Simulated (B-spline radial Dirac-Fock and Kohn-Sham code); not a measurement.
**Cross section and asymmetry of the 5d3/2 subshell of Md⁶⁺**

System: Md⁶⁺, configuration [Rn] 5f9. The computed 5d3/2 threshold is 257.5 eV; without correlation, outer thresholds are uncertain by 1 to 2 eV. With an open shell the threshold is an average over the terms of the final ion.

Level of theory: a relativistic central-field model (Hartree-Slater potential of the initial state, Latter tail, multipole expansion of the photon field, Dirac-Fock thresholds); a radial atomic solver. Interchannel coupling and autoionising resonances are not included, so magnitudes near threshold are approximate.

| kinetic energy (eV) | σ (Mb) | β |
| --- | --- | --- |
| 1.5 | 0.263 | 0.53 |
| 1.9 | 0.262 | 0.56 |
| 2.3 | 0.259 | 0.60 |
| 2.9 | 0.257 | 0.64 |
| 3.7 | 0.253 | 0.69 |
| 4.6 | 0.249 | 0.73 |
| 5.7 | 0.244 | 0.78 |
| 7.2 | 0.238 | 0.83 |
| 9.0 | 0.230 | 0.88 |
| 11.2 | 0.220 | 0.93 |
| 14.0 | 0.210 | 0.96 |
| 17.5 | 0.200 | 0.99 |
| 21.9 | 0.190 | 1.00 |
| 27.4 | 0.176 | 0.98 |
| 34.2 | 0.161 | 0.92 |
| 42.8 | 0.146 | 0.79 |
| 53.5 | 0.131 | 0.59 |
| 66.9 | 0.117 | 0.30 |
| 83.7 | 0.105 | -0.06 |
| 104.7 | 0.0971 | -0.44 |
| 130.9 | 0.0928 | -0.74 |
| 163.6 | 0.0919 | -0.90 |
| 204.6 | 0.0929 | -0.90 |
| 255.8 | 0.0942 | -0.76 |
| 319.9 | 0.0946 | -0.54 |
| 400.0 | 0.0930 | -0.28 |

The cross section has a minimum of 0.092 Mb near 164 eV kinetic energy, a Cooper minimum, where a dipole matrix element changes sign; it needs a radial node in the bound orbital. It is largest at the lowest energy, 0.263 Mb. β ranges from -0.90 (at 163.6 eV) to 1.00.

Run: 6.4 s of CPU time on 1 thread of Neoverse-V1 (shared host), peak memory 0.44 GiB.
